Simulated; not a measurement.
The same ligand exchange along the group B, Al, Ga, In.

Program: an electronic-structure code. Geometries: PBE0-D4/def2-TZVP. ΔE: electronic, gas phase. CCSD(T)/CBS adds triple-zeta CCSD(T) − MP2 to the extrapolated MP2 energy (def2 sets, frozen cores). This one scheme is used for every species. Double bonds are as drawn, so ΔE can hold a change between cis and trans. Functionals use def2-TZVPP. Elements past krypton have def2 core potentials. For Ga, In outer-core shells are correlated without core-valence functions, which leaves a few kJ/mol of doubt a bond. Scalar relativity is left out up to krypton. Each species was taken in one conformer, which may not be the lowest.

| reaction | CCSD(T)/CBS(def2) (eV) |
| --- | --- |
| `FB(F)O[SiH3]` + `CC(=N)[SiH3]` → `C/C([SiH3])=N\[SiH3]` + `OB(F)F` | 0.65 |
| `[F][Al]([F])[O][SiH3]` + `CC(=N)[SiH3]` → `C/C([SiH3])=N\[SiH3]` + `[OH][Al]([F])[F]` | ? |
| `[F][Ga]([F])[O][SiH3]` + `CC(=N)[SiH3]` → `C/C([SiH3])=N\[SiH3]` + `[OH][Ga]([F])[F]` | 0.74 |
| `[F][In]([F])[O][SiH3]` + `CC(=N)[SiH3]` → `C/C([SiH3])=N\[SiH3]` + `[OH][In]([F])[F]` | 0.76 |

Problem. Fill in the missing values. (An estimate is asked.)

Solution. The program gave: `[F][Al]([F])[O][SiH3]` + `CC(=N)[SiH3]` → `C/C([SiH3])=N\[SiH3]` + `[OH][Al]([F])[F]`: +0.85 eV.

Largest T1 diagnostic: 0.018, for `[OH][In]([F])[F]`.

Wall times of runs on species here (5 to 14 atoms): PBE0-D4/def2-TZVPP single point (10 runs), 0.75 to 4.8 s each on 2 to 4 threads; CCSD(T)/def2-TZVPP single point (10 runs), 3.8 s to 7.9 min each on 2 to 4 threads, plus one NVIDIA H100 GPU for one of the runs. They ran on various AMD EPYC, Arm Neoverse and Intel Xeon processors (where recorded). Some hosts and some GPUs were shared, and the program was a development build.
